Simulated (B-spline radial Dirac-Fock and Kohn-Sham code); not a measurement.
# Diagram lines of Th⁶⁷⁺

System: thorium as Th⁶⁷⁺ in the configuration [Ar] 3d5.

Input file task.json (cfg lists n, l and occupation; rrms is the nuclear radius in fm):

```json
{"items": [{
  "Z": 90,
  "q": 67,
  "cfg": [[1, 0, 2], [2, 0, 2], [2, 1, 6], [3, 0, 2], [3, 1, 6], [3, 2, 5]],
  "A": 232,
  "rrms": 5.7848,
  "do": ["binding"]
}]}
```

Command: `python xray_run.py task.json out`

Level of theory: Dirac-Fock energy differences between relaxed states, corrected for Breit and QED terms; a radial atomic solver. A line energy is the difference of two single-hole energies; the list is a selection of electric-dipole transitions between resolved j subshells. Correlation and solid-state effects are left out.

```tsv
line	energy (eV)	wavelength (Å)
K-M3	106290.7	0.11665
K-M2	105419.9	0.11761
K-L3	93495.8	0.13261
K-L2	90063.8	0.13766
L1-M3	16972.1	0.73052
L1-M2	16101.3	0.77002
L2-M1	15041.1	0.82430
L3-M1	11609.0	1.0680
```

Values without a named source are computed, but for edge energies of neutral atoms, which are taken from tables.
